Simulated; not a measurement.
The numbers below are computed, except where a source is named.
Md0.5+, configuration [Rn] 5f13 7s1.5 (fractional occupations, a model configuration). Code: a radial shooting solver on a logarithmic mesh with Libxc functionals. Model: scalar-relativistic Kohn-Sham, PBE, spin-unpolarised, spherical densities, finite nucleus; Fermi nuclear charge, rms radius 5.89 fm (estimated from 0.836 A^(1/3) + 0.57 fm).

Unscreened Slater integrals over Kohn-Sham orbitals (hartree).

integral      value
F0(7s,7s)   0.24957
F0(7s,5f)   0.31882
G3(7s,5f)  0.015746
F0(7s,6p)   0.30920
G1(7s,6p)  0.031370
F0(7s,6s)   0.31623
G0(7s,6s)  0.010490
F0(5f,5f)   0.84657
F2(5f,5f)   0.41334
F4(5f,5f)   0.26836
F6(5f,5f)   0.19661
F0(5f,6p)   0.64968
F2(5f,6p)   0.27629
G2(5f,6p)   0.17720
G4(5f,6p)   0.12999
F0(5f,6s)   0.77139
G3(5f,6s)   0.23416
F0(6p,6p)   0.56880
F2(6p,6p)   0.30888
F0(6p,6s)   0.63166
G1(6p,6s)   0.37807
F0(6s,6s)   0.73144

Derived for the open shells (J is the average intra-shell exchange parameter used in DFT+U). 5f: F4/F2 = 0.649, F6/F2 = 0.476, J = (286 F2 + 195 F4 + 250 F6)/6435 = 0.03414 hartree.

Run time: the calculation behind this took 0.21 s (wall time) on one thread (processor not recorded).
